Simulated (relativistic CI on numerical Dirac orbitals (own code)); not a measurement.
**Calculated levels, Db⁶⁵⁺**

Computed by Dirac-Coulomb-Breit CI, KLI orbitals optimised for each configuration, a model potential for QED, unscaled Slater integrals (own radial code, finite nucleus).

Configuration list (outside the closed core [Ar] 3d10): 4s²4p⁶4d⁴, 4s²4p⁶4d³4f, 4s²4p⁵4d⁵, 4s4p⁶4d⁵, 4s4p⁶4d⁴4f, 4s²4p⁶4d²4f5s, 4s²4p⁶4d³5s, 4s²4p⁶4d³5p, 4s²4p⁶4d³5d, 4s²4p⁶4d²5s5p, 4s²4p⁶4d³5g, 4p⁶4d⁶, 4p⁵4d⁷, 4s²4p⁶4d²5s², 4s²4p⁶4d4f5s², 4s4p⁶4d²4f5s², 4s²4p⁶4d5s²5p. Double excitations out of closed p, d and f shells are left out; levels of such configurations are missing from the list, as are those of other unlisted configurations, and high levels can miss mixing partners.

The lowest level is 4s²4p⁶4d⁴ ³P0, with 62 % of that term; Hund's rules for 4s²4p⁶4d⁴ give ⁵D with J = 0, of which the calculation keeps J, while another term leads.

| No. | Configuration | Term | J | E (10³ cm⁻¹) | % | Next component (%) | Landé g |
| --- | --- | --- | --- | --- | --- | --- | --- |
| 1 | 4s²4p⁶4d⁴ | ³P | 0 | 0.0 | 62 | 22 ⁵D |  |
| 2 | 4s²4p⁶4d⁴ | ⁵D | 1 | 872.0 | 52 | 48 ³P | 1.491 |
| 3 | 4s²4p⁶4d⁴ | ¹G | 4 | 939.8 | 27 | 27 ³F | 1.046 |
| 4 | 4s²4p⁶4d⁴ | ⁵D | 2 | 961.5 | 22 | 22 ¹D | 1.164 |
| 5 | 4s²4p⁶4d⁴ | ³F | 3 | 976.4 | 32 | 20 ³G | 1.084 |
| 6 | 4s²4p⁶4d⁴ | ⁵D | 2 | 1787.5 | 62 | 15 ³P | 1.351 |
| 7 | 4s²4p⁶4d⁴ | ⁵D | 0 | 1791.4 | 68 | 25 ¹S |  |
| 8 | 4s²4p⁶4d⁴ | ³H | 4 | 1810.9 | 41 | 30 ⁵D | 1.127 |
| 9 | 4s²4p⁶4d⁴ | ⁵D | 3 | 1819.5 | 47 | 26 ³G | 1.194 |
| 10 | 4s²4p⁶4d⁴ | ³H | 5 | 1840.1 | 65 | 35 ³G | 1.080 |
| 11 | 4s²4p⁶4d⁴ | ¹I | 6 | 1858.8 | 57 | 43 ³H | 1.060 |
| 12 | 4s²4p⁶4d⁴ | ³D | 1 | 1869.7 | 47 | 37 ³P | 1.015 |
| 13 | 4s²4p⁶4d⁴ | ³F | 3 | 1880.1 | 45 | 25 ³G | 1.033 |
| 14 | 4s²4p⁶4d⁴ | ³G | 4 | 1890.2 | 49 | 42 ¹G | 1.030 |
| 15 | 4s²4p⁶4d⁴ | ³F | 2 | 1898.6 | 35 | 29 ³P | 1.060 |
| 16 | 4s²4p⁶4d⁴ | ³F | 2 | 1966.8 | 56 | 27 ³P | 0.950 |
| 17 | 4s²4p⁶4d⁴ | ³F | 4 | 1994.4 | 64 | 32 ¹G | 1.164 |
| 18 | 4s²4p⁶4d⁴ | ¹D | 2 | 2068.5 | 55 | 21 ³P | 1.072 |
| 19 | 4s²4p⁶4d⁴ | ¹S | 0 | 2166.4 | 61 | 38 ³P |  |
| 20 | 4s²4p⁶4d⁴ | ⁵D | 4 | 2730.2 | 44 | 23 ³H | 1.182 |
| 21 | 4s²4p⁶4d⁴ | ⁵D | 3 | 2734.8 | 40 | 38 ³F | 1.240 |
| 22 | 4s²4p⁶4d⁴ | ³D | 1 | 2762.1 | 40 | 31 ³P | 1.086 |
| 23 | 4s²4p⁶4d⁴ | ³G | 5 | 2774.7 | 65 | 35 ³H | 1.131 |
| 24 | 4s²4p⁶4d⁴ | ³H | 6 | 2778.7 | 57 | 43 ¹I | 1.084 |
| 25 | 4s²4p⁶4d⁴ | ³F | 2 | 2815.9 | 45 | 34 ³P | 1.045 |
| 26 | 4s²4p⁶4d⁴ | ³D | 3 | 2826.5 | 37 | 27 ¹F | 1.080 |
| 27 | 4s²4p⁶4d⁴ | ¹S | 0 | 2862.8 | 61 | 33 ³P |  |
| 28 | 4s²4p⁶4d⁴ | ³P | 1 | 2905.5 | 85 | 12 ³D | 1.368 |
| 29 | 4s²4p⁶4d⁴ | ³F | 3 | 2908.0 | 62 | 34 ¹F | 1.053 |
| 30 | 4s²4p⁶4d⁴ | ¹G | 4 | 2910.3 | 59 | 25 ³F | 1.050 |
| 31 | 4s²4p⁶4d⁴ | ¹D | 2 | 2925.1 | 49 | 27 ³P | 1.114 |
| 32 | 4p⁵4d⁵(2D) | ³F° | 4 | 3199.8 | 30 | 25 ⁵D° | 1.279 |
| 33 | 4p⁵4d⁵(2D) | ³P° | 2 | 3234.0 | 23 | 18 ³D° | 1.226 |
| 34 | 4p⁵4d⁵(2D) | ³D° | 3 | 3301.9 | 30 | 17 ⁵P° | 1.261 |
| 35 | 4p⁵4d⁵(2F) | ³D° | 1 | 3349.4 | 25 | 14 ³P° | 0.938 |
| 36 | 4d³(2D)4f | ³H° | 4 | 3537.7 | 41 | 28 ⁵I° | 0.808 |
| 37 | 4d³(2D)4f | ³F° | 2 | 3570.4 | 38 | 17 ³D° | 0.844 |
| 38 | 4d³(2D)4f | ³G° | 3 | 3635.1 | 40 | 21 ⁵H° | 0.809 |
| 39 | 4s²4p⁶4d⁴ | ³F | 4 | 3707.0 | 45 | 20 ¹G | 1.175 |
| 40 | 4s²4p⁶4d⁴ | ³P | 2 | 3755.3 | 28 | 27 ¹D | 1.156 |
| 41 | 4d³(2D)4f | ³P° | 2 | 3880.7 | 21 | 18 ³D° | 1.323 |
| 42 | 4s²4p⁶4d⁴ | ³P | 0 | 3881.8 | 60 | 36 ¹S |  |
| 43 | 4d³(2D)4f | ³H° | 5 | 3910.6 | 24 | 17 ³G° | 1.036 |
| 44 | 4d³(2D)4f | ³F° | 3 | 3945.6 | 21 | 18 ³D° | 1.159 |
| 45 | 4d³(2D)4f | ³G° | 4 | 3956.6 | 21 | 16 ³F° | 1.087 |

Energies count from the lowest computed level; ° marks odd parity. Percentages are summed over parent terms; the parents shown are those of the largest component, closed shells are left out there.

The mean weight of the leading LS term, summed over parents, in these 45 levels is 45 %, and that of the leading jj configuration (from the same eigenvectors) 97 %, so jj coupling describes them better and the LS labels are nominal.

At this charge energies of transitions that change n are usually good to better than 1 %, and those within a shell (Δn = 0) to a few per cent.

LS names give the leading component of a level, which can be under half, so a name can repeat, a term be missing and a line seem to break the LS rules.

Time and hardware: the run behind this took 3 s on one thread of Arm Neoverse N1. The host was shared with other jobs, which can slow a run.
